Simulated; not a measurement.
Valence configurations of Rg (all share [Rn]). Method: scalar-relativistic Kohn-Sham, r2SCAN, spin-unpolarised, spherical densities, finite nucleus; meta-GGA in the generalised Kohn-Sham scheme; Fermi nuclear charge, rms radius 6.05 fm (estimated from 0.836 A^(1/3) + 0.57 fm); computed with a radial shooting solver on a logarithmic mesh with Libxc functionals. Energies are relative to 5f14 6d10 7s1; eigenvalues in eV.

[
 {"valence": "5f14 6d9 7s2", "E (eV)": "-1.740", "e(5f)": "-65.798", "e(6d)": "-7.624", "e(7p)": "-", "e(7s)": "-9.193"},
 {"valence": "5f14 6d10 7s1", "E (eV)": "0.000", "e(5f)": "-64.002", "e(6d)": "-6.548", "e(7p)": "-", "e(7s)": "-8.470"},
 {"valence": "5f14 6d9 7s1 7p1", "E (eV)": "7.158", "e(5f)": "-68.518", "e(6d)": "-10.100", "e(7p)": "-1.897", "e(7s)": "-11.075"},
 {"valence": "5f14 6d10 7p1", "E (eV)": "8.303", "e(5f)": "-66.711", "e(6d)": "-9.044", "e(7p)": "-1.777", "e(7s)": "-"},
 {"valence": "5f14 6d9 7p2", "E (eV)": "16.565", "e(5f)": "-70.777", "e(6d)": "-12.071", "e(7p)": "-2.847", "e(7s)": "-"},
 {"valence": "5f13 6d10 7s2", "E (eV)": "59.159", "e(5f)": "-72.002", "e(6d)": "-8.526", "e(7p)": "-", "e(7s)": "-9.335"},
 {"valence": "5f13 6d10 7s1 7p1", "E (eV)": "68.287", "e(5f)": "-74.819", "e(6d)": "-11.125", "e(7p)": "-1.879", "e(7s)": "-11.311"},
 {"valence": "5f13 6d9 7s1 7p2", "E (eV)": "78.593", "e(5f)": "-79.146", "e(6d)": "-14.348", "e(7p)": "-3.013", "e(7s)": "-13.515"},
 {"valence": "5f13 6d9 7p3", "E (eV)": "89.290", "e(5f)": "-81.277", "e(6d)": "-16.169", "e(7p)": "-3.858", "e(7s)": "-"},
 {"valence": "5f12.5 6d10 7s1 7p1.5", "E (eV)": "105.99", "e(5f)": "-80.200", "e(6d)": "-13.320", "e(7p)": "-2.455", "e(7s)": "-12.576"}
]

A standard periodic table (an extrapolation for this element) lists [Rn] 5f14 6d10 7s1 as the ground configuration; this level of theory puts 5f14 6d9 7s2 lower, by 1.740 eV. The energies are those of spherical spin-averaged densities, not of single terms.

Run times: 10 timed runs behind this needed 0.17 to 0.18 s of wall time each (median 0.17 s), on one thread (processor not recorded).
